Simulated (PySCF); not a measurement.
The aim was a calculation of CS2, triplet, at a GFN2-xTB geometry (a higher spin typed on purpose: for a closed-shell molecule this is an excited state) with B3LYP/cc-pVDZ, IEF-PCM(water) in PySCF.

Input for PySCF:
```python
from pyscf import gto, scf, dft, solvent

mol = gto.M(
    atom='''
S    -1.45823210    0.06470296    0.15607009
C    -0.02121593   -0.08924888   -0.59109538
S     1.46618807   -0.03123463    0.06559068
''',
    basis='cc-pvdz',
    spin=2,
    verbose=4,
)

mf = dft.UKS(mol)
mf.xc = 'b3lyp'
mf = mf.PCM()
mf.with_solvent.method = 'IEFPCM-SMD'
mf.with_solvent.eps = 78.3553
mf.kernel()
```

What the program printed (banner, timings and long lists left out):

```
level_shift factor = 0
DIIS = <class 'pyscf.scf.diis.CDIIS'>
diis_start_cycle = 1
diis_space = 8
diis_damp = 0
SCF conv_tol = 1e-09
SCF conv_tol_grad = None
SCF max_cycles = 50
direct_scf = True
direct_scf_tol = 1e-13
number electrons alpha = 20  beta = 18
XC library pyscf.dft.libxc version 7.1.2
    S. Lehtola, C. Steigemann, M. J. T. Oliveira, and M. A. L. Marques,  SoftwareX 7, 1–5 (2018)
XC functionals = b3lyp
    P. J. Stephens, F. J. Devlin, C. F. Chabalowski, and M. J. Frisch,  J. Phys. Chem. 98, 11623 (1994)
radial grids:
    Treutler-Ahlrichs [JCP 102, 346 (1995); DOI:10.1063/1.469408] (M4) radial grids

becke partition: Becke, JCP 88, 2547 (1988); DOI:10.1063/1.454033
pruning grids: <function nwchem_prune>
grids dens level: 3
symmetrized grids: False
atomic radii adjust function: <function treutler_atomic_radii_adjust>
small_rho_cutoff = 0
******** <class 'pyscf.solvent.pcm.PCM'> (In testing) ********

WARN: PCM is an experimental feature. It is still in testing.
Features and APIs may be changed in the future.

lebedev_order = 29 (302 grids per sphere)
eps = 78.3553
frozen = False
Set gradient conv threshold to 3.16228e-05
tot grids = 51880
Traceback (most recent call last):
  File "input.py", line 19, in <module>
  File "<string>", line 2, in kernel
  File "site-packages/pyscf/scf/hf.py", line 2099, in scf
  File "site-packages/pyscf/scf/hf.py", line 132, in kernel
  File "site-packages/pyscf/solvent/_attach_solvent.py", line 88, in get_veff
  File "site-packages/pyscf/solvent/ddcosmo.py", line 764, in kernel
  File "site-packages/pyscf/solvent/pcm.py", line 470, in _get_vind
  File "site-packages/pyscf/solvent/pcm.py", line 445, in build
RuntimeError: Unknown implicit solvent model: IEFPCM-SMD
```

### Question
Why isn't this the intended calculation, and what should change?

### Answer
The model's name is misspelt. The program stops before any SCF cycle: `RuntimeError: Unknown implicit solvent model: IEFPCM-SMD`. Mend: 'IEF-PCM'.
```diff
 mf = mf.PCM()
-mf.with_solvent.method = 'IEFPCM-SMD'
+mf.with_solvent.method = 'IEF-PCM'
 mf.with_solvent.eps = 78.3553
```
The mended run converges to -834.43383 Eh.
